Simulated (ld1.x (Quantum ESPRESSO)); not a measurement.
Lu (Z = 71) PAW: all-electron and pseudo phase curves

```json
{
  "Element": "Lu (Z = 71)",
  "Generator": "ld1.x (Quantum ESPRESSO) 7.5",
  "Type": "PAW",
  "Functional": "BLYP",
  "Relativity": "fully relativistic",
  "Frozen core": "[Kr] 4d10",
  "Valence charge": "25",
  "Reference configuration": "4f13 5s2 5p6 5d2 6s2 6p0",
  "Partial waves": "5s (bound): rcut 1.50, rcutus 1.60 bohr; 6s (bound): rcut 1.50, rcutus 1.60 bohr; 5p (bound): rcut 1.80, rcutus 1.90 bohr; 6p (bound, empty): rcut 1.80, rcutus 1.90 bohr; 5d (bound): rcut 1.80, rcutus 2.10 bohr; 5d channel at 2.95 Ry: rcut 1.80, rcutus 2.10 bohr; 4f (bound): rcut 0.75, rcutus 0.85 bohr; 4f channel at -0.85 Ry: rcut 0.75, rcutus 0.85 bohr",
  "Local potential": "all-electron potential smoothed inside 1.70 bohr (lloc = -1)",
  "Core correction": "Bessel-smoothed model core inside 0.65 bohr",
  "Augmentation charge": "BG, radius 0.75 bohr"
}
```

Open shells are filled in proportion to 2j + 1 (rel_dist='average').

The phase is arctan(r·u′/u) with u = r·R(r), unwrapped; energies in Ry, scanned from -7 to 5 Ry. A pole is an energy at which the radial function vanishes at the test radius. The pseudo phase is shifted by a multiple of π to meet the all-electron one at the reference energy, and phase errors are pseudo minus all-electron; the curves can meet again beyond the range given. Levels narrower than the energy grid can be missing from the lists of poles.

| channel | radius (bohr) | reference energy (Ry) | poles, all-electron | poles, pseudo | unbroken range about the reference energy with phases within 0.05 rad | phase error 1 Ry above the reference energy (rad) |
| --- | --- | --- | --- | --- | --- | --- |
| s | 2.30 | -0.36 | -4.61 | -4.61, 4.68 | the whole range | -0.003 |
| p1/2 | 2.30 | -0.11 | -2.62 | -2.62 | the whole range | +0.001 |
| p3/2 | 2.30 | -0.09 | -1.93 | -1.93 | the whole range | +0.000 |
| d3/2 | 2.30 | -0.22 | 1.23 | 1.23 | the whole range | +0.000 |
| d5/2 | 2.30 | -0.18 | 1.35 | 1.36 | the whole range | +0.000 |
| f5/2 | 2.30 | -1.28 | -1.24 | -1.24 | the whole range | -0.000 |
| f7/2 | 2.30 | -1.16 | -1.12 | -1.12 | the whole range | +0.000 |

The ghost test of this file was not conclusive.

Phases in the p1/2 channel:

```
E (Ry)  all-electron  pseudo
 -7.00         1.385   1.385
 -6.48         1.374   1.374
 -5.96         1.360   1.361
 -5.44         1.343   1.343
 -4.92         1.319   1.319
 -4.40         1.279   1.279
 -3.88         1.196   1.196
 -3.36         0.792   0.792
 -2.84        -1.413  -1.413
 -2.32        -1.663  -1.663
 -1.80        -1.744  -1.743
 -1.28        -1.799  -1.799
 -0.76        -1.854  -1.854
 -0.24        -1.922  -1.922
  0.28        -2.019  -2.019
  0.80        -2.183  -2.183
  1.32        -2.511  -2.508
  1.84        -3.174  -3.164
  2.36        -3.875  -3.865
  2.88        -4.234  -4.226
  3.40        -4.409  -4.402
  3.92        -4.509  -4.502
  4.44        -4.573  -4.567
  4.96        -4.619  -4.612
```

The calculation behind this took 2.7 s of wall time on one thread (processor not recorded).
